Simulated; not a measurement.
Values are calculated unless marked as measured or tabulated.
All-electron atom: the promethium ion Pm4+ in [Xe] 4f3.

Code: a radial shooting solver on a logarithmic mesh with Libxc functionals. Model: scalar-relativistic Kohn-Sham, PBE, spin-polarised, spherical densities, finite nucleus; open shells are filled with parallel spins first (spin-orbit coupling, left out, can overturn this in heavy ions); Fermi nuclear charge, rms radius 4.962 fm.

Energy parts (Ry):
part                       energy
total                 -20034.1231
kinetic                21367.0358
electron-nucleus      -48498.8059
Hartree                 7551.4558
exchange-correlation    -453.8088

Orbitals (lengths in bohr, moments of r in powers of bohr):
orbital	occ.	eigenvalue (Ry)	<1/r>	<r>	<r^2>
1s down	1	-3312.476	67.42	0.02318	0.0007318
1s up	1	-3312.476	67.42	0.02318	0.0007318
2s up	1	-541.8010	15.59	0.09897	0.01156
2s down	1	-541.7999	15.59	0.09897	0.01156
2p up	3	-484.2689	14.67	0.08711	0.009263
2p down	3	-484.2682	14.67	0.08711	0.009263
3s up	1	-121.3097	5.693	0.2606	0.07759
3s down	1	-121.2309	5.696	0.2605	0.07752
3p up	3	-103.2423	5.372	0.2589	0.07766
3p down	3	-103.1639	5.376	0.2587	0.07758
3d up	5	-78.45656	5.098	0.2364	0.06574
3d down	5	-78.39608	5.101	0.2362	0.06564
4s up	1	-27.27449	2.396	0.5907	0.3936
4s down	1	-27.07510	2.396	0.5907	0.3935
4p up	3	-21.31684	2.211	0.6243	0.4428
4p down	3	-21.11797	2.210	0.6243	0.4429
4d up	5	-12.89027	1.947	0.6796	0.5347
4d down	5	-12.69296	1.945	0.6801	0.5358
5s up	1	-6.29773	0.9736	1.365	2.085
5s down	1	-6.19613	0.9640	1.376	2.116
5p up	3	-4.72023	0.8494	1.543	2.675
5p down	3	-4.64403	0.8395	1.557	2.723
4f up	3	-3.81645	1.462	0.8669	0.9371
4f down	0	-3.63654	1.449	0.8801	0.9718

The highest occupied level is 4f up at -51.925 eV. Summed over all electrons, <r^2> = 33.36 bohr^2, which gives a Langevin (diamagnetic) susceptibility term of -26.4 x 10^-6 cm^3/mol.

The run behind this needed 0.24 s on one thread (processor not recorded).
